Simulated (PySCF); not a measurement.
Several structures and their simulated spectra, in scrambled order.

A. `InChI=1S/C4H12N2Si3/c5-4-9(6(7)8)2-1-3-9/h1-3H2,7-8H3`
B. SMILES CN([Si@H](N=C)O)C
C. `C#Cc1ccnn1CC=C`

Spectrum 1. ¹H NMR (400 MHz, computed): δ 7.59 (m, 1H), 6.76 (m, 1H), 6.21 (m, 1H), 5.67 (m, 1H), 5.50 (m, 1H), 4.95 (d, 2H), 3.29 (s, 1H). ¹³C{¹H} NMR (computed): δ 144.0 (CH), 142.1 (CH), 127.6 (C), 124.8 (CH2), 120.3 (CH), 96.4 (CH), 78.1 (C), 57.5 (CH2).

Spectrum 2. ¹H NMR (400 MHz, computed): δ 8.88 (m, 1H), 8.75 (m, 1H), 4.76 (s, 1H), 2.52 (s, 6H), 1.89 (br s, 1H). ¹³C{¹H} NMR (computed): δ 173.5 (CH2), 37.7 (CH3).

Spectrum 3. ¹H NMR (400 MHz, computed): δ 4.75 (s, 6H), 2.03 (m, 1H), 2.03 (m, 1H), 1.87 (m, 2H), 1.86 (m, 2H). ¹³C{¹H} NMR (computed): δ 125.8 (C), 24.3 (CH2), 15.3 (CH2).

- PBE0/pcSseg-1 with gauge-including orbitals
- geometry from GFN2-xTB
- code: PySCF 2.14
- no solvent, a single conformation, relativity neglected, equivalent nuclei averaged

Shifts are taken against calculated references (same method and geometry level): ¹H (σref 31.72), ¹³C (σref 186.93) vs TMS. Where no couplings were computed, multiplicities follow the n + 1 count of equivalent neighbours, and m marks all less simple cases (inequivalent or close neighbours, rings, F or P nearby). Shifts are as computed. Against solution values, carbons near 30 ppm lie about +3 ppm off and those near 130 ppm about +5 ppm. Of 1211 compounds with measured shifts, 218 miss one by over three times the rms of a fit or turn the order of signals round; such compounds aren't used in these exercises. OH and NH positions are gas-phase values without hydrogen bonding to other molecules.

Problem. Match each spectrum to its structure.

Solution. 1–C, 2–B, 3–A.

- Spectrum 1 (C): 8 ¹³C signals; δC 144.0 is an alkene CH; δC 142.1 is an aromatic CH next to a ring nitrogen.
- Spectrum 2 (B): 2 ¹³C signals; δC 37.7 is a methyl carbon bonded to N; δH 2.52 is the hydrogen on a methyl carbon bonded to N.
- Spectrum 3 (A): 3 ¹³C signals; δC 125.8 is a nitrile carbon; δC 15.3 is an sp3 CH2 in a ring.

Cost: 3 timed runs behind this (PBE0/pcSseg-1 NMR shielding; inputs of 17 to 21 atoms) took 41 s to 1.8 min of wall time each, on one thread (processor not recorded).
